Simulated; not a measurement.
Species: Sg III. Configuration: [Rn] 5f14 6d3 7p1 (not the ground configuration). Method: scalar-relativistic Kohn-Sham, r2SCAN, spin-polarised, spherical densities, finite nucleus; open shells are filled with parallel spins first (spin-orbit coupling, left out, can overturn this in heavy ions); meta-GGA in the generalised Kohn-Sham scheme; Fermi nuclear charge, rms radius 5.97 fm (estimated from 0.836 A^(1/3) + 0.57 fm); computed with a radial shooting solver on a logarithmic mesh with Libxc functionals.

Normalised radial functions P(r) = r R(r), r in bohr:

r	6s down	5f down	6d up
0.0005565	0.0851	0.0000	0.0000
0.0006531	0.0932	0.0000	0.0000
0.0007664	0.1017	0.0000	0.0000
0.0008994	0.1106	0.0000	0.0000
0.001055	0.1198	0.0000	0.0000
0.001239	0.1291	0.0000	0.0000
0.001453	0.1384	0.0000	0.0000
0.001692	0.1470	0.0000	0.0001
0.001986	0.1554	0.0000	0.0001
0.00233	0.1626	0.0000	0.0002
0.002735	0.1683	0.0000	0.0002
0.003209	0.1715	0.0000	0.0004
0.003766	0.1716	0.0000	0.0006
0.004419	0.1675	0.0000	0.0008
0.005186	0.1582	0.0000	0.0013
0.006086	0.1425	0.0001	0.0019
0.007142	0.1195	0.0001	0.0028
0.008381	0.0883	0.0002	0.0042
0.009835	0.0485	0.0004	0.0063
0.01154	0.0006	0.0006	0.0092
0.01354	-0.0538	0.0011	0.0134
0.01589	-0.1116	0.0019	0.0194
0.01865	-0.1675	0.0034	0.0276
0.02171	-0.2123	0.0056	0.0381
0.02548	-0.2420	0.0095	0.0525
0.0299	-0.2441	0.0159	0.0707
0.03509	-0.2099	0.0261	0.0926
0.04118	-0.1348	0.0421	0.1173
0.04833	-0.0220	0.0664	0.1426
0.05671	0.1134	0.1022	0.1645
0.06655	0.2435	0.1529	0.1771
0.0781	0.3301	0.2209	0.1732
0.09165	0.3340	0.3068	0.1455
0.1076	0.2311	0.4068	0.0896
0.1262	0.0304	0.5109	0.0071
0.1481	-0.2150	0.6014	-0.0906
0.1738	-0.4141	0.6534	-0.1817
0.204	-0.4681	0.6383	-0.2372
0.2394	-0.3191	0.5308	-0.2300
0.2787	-0.0136	0.3323	-0.1527
0.327	0.3647	0.0323	-0.0078
0.3837	0.6304	-0.3257	0.1648
0.4503	0.6352	-0.6840	0.3085
0.5285	0.3393	-0.9771	0.3672
0.6202	-0.1631	-1.1521	0.3085
0.7278	-0.6874	-1.1891	0.1382
0.854	-1.0561	-1.1045	-0.1036
1.002	-1.1779	-0.9372	-0.3614
1.176	-1.0692	-0.7324	-0.5824
1.38	-0.8198	-0.5284	-0.7303
1.62	-0.5372	-0.3515	-0.7896
1.901	-0.3004	-0.2145	-0.7637
2.23	-0.1418	-0.1191	-0.6713
2.618	-0.0553	-0.0593	-0.5385
3.072	-0.0174	-0.0261	-0.3929
3.576	-0.0047	-0.0105	-0.2645
4.196	-0.0009	-0.0034	-0.1554
4.924	-0.0001	-0.0009	-0.0791
5.779	0.0000	-0.0002	-0.0337
6.782	0.0000	0.0000	-0.0117
7.958	0.0000	0.0000	-0.0032
9.339	0.0000	0.0000	-0.0007
10.96	0.0000	0.0000	-0.0001

6s down: eigenvalue -111.76 eV, 5 radial nodes at r = 0.0116, 0.0497, 0.129, 0.280, 0.591 bohr, <r> = 1.08 bohr, 90 % of the charge inside 1.53 bohr. 5f down: eigenvalue -50.034 eV, 1 radial node at r = 0.332 bohr, <r> = 0.855 bohr, 90 % of the charge inside 1.32 bohr. 6d up: eigenvalue -22.724 eV, 3 radial nodes at r = 0.128, 0.329, 0.800 bohr, <r> = 2.02 bohr, 90 % of the charge inside 3.03 bohr.

Time and hardware: the run behind this took 0.42 s of wall time on one thread (processor not recorded).
